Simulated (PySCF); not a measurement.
Electric field gradients and quadrupole coupling constants

Species: C5H6O2.
Geometry (PBE0-D3(BJ)/def2-SVP, Å), atoms numbered from 1 in this order:
```
atom  x, y, z in Å
O1    -2.374   -0.038   -0.958
C2    -1.692   -0.413    0.209
C3    -0.228   -0.160    0.137
C4     0.888   -0.939    0.239
C5     2.007   -0.063    0.071
C6     1.483    1.177   -0.128
O7     0.134    1.128   -0.085
H8    -2.155    0.884   -1.132
H9    -2.106    0.097    1.103
H10   -1.850   -1.491    0.355
H11    0.906   -2.013    0.409
H12    3.063   -0.324    0.089
H13    1.923    2.154   -0.309
```

Field gradients from the PBE0/pcSseg-1 density (PySCF, non-relativistic), principal values in atomic units, ordered |Vxx| ≤ |Vyy| ≤ |Vzz|:

```tsv
atom	Vxx	Vyy	Vzz
O1	0.1295	1.8995	-2.0290
O7	-0.6732	-0.7563	1.4295
```

Q: Find the asymmetry η = (Vxx − Vyy)/Vzz and the couplings χ = eQV/h (234.96 MHz × Q in barn × V in au), with Q(17O) = −0.0256 b.

A: 
| atom | environment | nucleus | η | χzz (MHz) | χxx (MHz) | χyy (MHz) |
| --- | --- | --- | --- | --- | --- | --- |
| O1 | alcohol oxygen | 17O | 0.87 | 12.20 | -0.78 | -11.43 |
| O7 | furan-type oxygen | 17O | 0.06 | -8.60 | 4.05 | 4.55 |

Q: What is Vzz at O1 in SI units (1 au = 9.71736 × 10²¹ V/m²)?

A: -2.0290 au = -19.717 × 10²¹ V/m².

Q: What couplings would deuterons (Q(2H) = 0.00286 b) have in place of the hydrogens, at this geometry?

A: 
```csv
atom,bonded to,bond length (Å),Vzz (au),η,χzz (kHz)
H8,O1,0.964,0.4618,0.16,310
H9,C2,1.110,0.2657,0.06,179
H10,C2,1.099,0.2823,0.06,190
H11,C4,1.088,0.3172,0.07,213
H12,C5,1.088,0.3172,0.07,213
H13,C6,1.087,0.3126,0.12,210
```

Geometry: PBE0-D3(BJ)/def2-SVP, one conformer, isolated molecule. The basis is small and wasn't made for field gradients, so the couplings can be 20 % off.

Run time: the PBE0/pcSseg-1 NMR shielding run behind this (13 atoms in its input) took 11 s of wall time on one thread (processor not recorded).
